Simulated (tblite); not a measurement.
Method: GFN2-xTB as coded in tblite; computed harmonic values from a numerical Hessian at the method's own geometry, unscaled. Errors from tens to a few hundred cm⁻¹ against measured bands are possible. Modes of hydrogen on silicon can be 10 to 20 % off. One conformer each. Thermal functions are those of the rigid rotor and harmonic oscillator, without mixing of conformers.

Question: Order these by their zero-point energy, highest first (kJ/mol).
A. `F[Si@@H](/C=C/[SiH3])P([SiH3])[SiH3]`
B. `CC(=O)[C@@H]1[C@H](O[SiH3])O[C@H]1F`
C. `C=N[SiH2]O/C(C#N)=C/C`
D. `C(CP=C)#N`
E. `F[C@H]1OC[SiH2]C[C@H](O1)C=O`

Answer: E (353.4), B (346.6), C (310.2), A (306.3), D (158.8).

| SMILES | atoms | mass (u) | symmetry number | modes under 300 cm⁻¹ | ZPE (kJ/mol) | S translation (J/(mol K)) | S rotation | S vibration | S | Cp |
| --- | --- | --- | --- | --- | --- | --- | --- | --- | --- | --- |
| O=C[C@@H]1C[SiH2]CO[C@H](F)O1 | 19 | 164.03 | 1 | 8 | 353.4 | 164.2 | 120.9 | 84.0 | 369.1 | 126.6 |
| CC(=O)[C@@H]1[C@H](O[SiH3])O[C@H]1F | 19 | 164.03 | 1 | 9 | 346.6 | 164.2 | 120.9 | 100.8 | 385.8 | 133.3 |
| C=N[SiH2]O/C(C#N)=C/C | 17 | 140.04 | 1 | 10 | 310.2 | 162.2 | 119.2 | 110.1 | 391.5 | 136.4 |
| F[Si@@H](/C=C/[SiH3])P([SiH3])[SiH3] | 20 | 197.97 | 1 | 13 | 306.3 | 166.5 | 128.1 | 172.9 | 467.5 | 185.2 |
| C=PCC#N | 9 | 85.01 | 1 | 3 | 158.8 | 156.0 | 104.6 | 37.4 | 298.0 | 70.9 |

Entropies and Cp are for 200 K and 1 bar.

Time and hardware: 5 timed runs behind this (GFN2-xTB harmonic vibrations; inputs of 9 to 20 atoms) took 0.23 to 2.4 s of wall time each (median 0.89 s), on one thread of various Arm Neoverse and Intel Xeon processors. The hosts were shared with other jobs.
